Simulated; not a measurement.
Cost and result for the atomization energy of `O=C[SiH](O)S` (9 atoms, 8 bonds).

```xyz
9

O     0.558    1.587   -1.194
C     0.934    0.947   -0.239
Si    0.080   -0.741    0.103
O    -0.884   -0.939   -1.200
S    -0.926   -0.641    1.972
H     1.723    1.363    0.426
H     1.043   -1.854    0.266
H    -0.881   -0.165   -1.776
H    -1.649    0.443    1.641
```

The species carries charge 0 and has multiplicity 1. Geometry: relaxed with PBE0-D4/def2-TZVP. It is one conformer, not always the lowest. Program: an electronic-structure code. All runs use 4 threads of an Intel Xeon Platinum 8488C on a shared host. Times are those of one run each, without the atoms' runs, and a repeat can differ threefold. Electronic energies, without spin–orbit coupling; frozen cores. CCSD(T)/CBS adds CCSD(T) − MP2 in def2-TZVPP to the MP2 limit, and its time is that of the two runs behind it. T1 = 0.014. B3LYP takes the VWN-RPA correlation (the form of Gaussian; ORCA's B3LYP/G).

CCSD(T)/CBS is a level of theory with its own doubt, some kJ/mol a heavy atom from the limit and from the frozen cores, so smaller differences don't rank the functionals.

```csv
level,functions,wall time,atomization (kcal/mol),difference from CCSD(T)/CBS,per bond
PBE-D4/def2-TZVPP (with forces),233,1.6 s,825.2,17.5,2.2
PBE0-D4/def2-TZVPP,233,2 s,801.8,-5.9,-0.7
r2SCAN-D4/def2-TZVPP (with forces),233,2.6 s,808.8,1.1,0.1
B3LYP-D4/def2-TZVPP (with forces),233,2.9 s,801.9,-5.8,-0.7
B2PLYP/def2-TZVPP,233,3.6 s,794.6,-13.1,-1.6
ωB97X-V/def2-TZVPP,233,4.4 s,809.3,1.6,0.2
ωB97M-V/def2-TZVPP (with forces),233,6.5 s,809.9,2.2,0.3
MP2/def2-QZVPP,431,19 s,818.5,10.8,1.3
CCSD(T)/def2-TZVPP,233,59 s,781.0,-26.7,-3.3
CCSD(T)/CBS(def2),–,77 s,807.7,0.0,0.0
```

The D4 term adds +8.2 kcal/mol with B3LYP and +4.3 kcal/mol with PBE0; it sums over pairs of atoms, weighted by their polarisabilities, and B3LYP, whose exchange is more repulsive, gets the larger term. In def2-TZVPP, CCSD(T) changes the Hartree–Fock value by +227.4 kcal/mol (the triples alone add +16.1 kcal/mol) and MP2 changes it by +248.9 kcal/mol; breaking electron pairs costs correlation energy, which Hartree–Fock lacks. From PBE to PBE0 (25 % exact exchange), in def2-TZVPP and without D4, the atomization energy moves by −22.7 kcal/mol: exact exchange takes away binding that semilocal exchange gives to molecules.
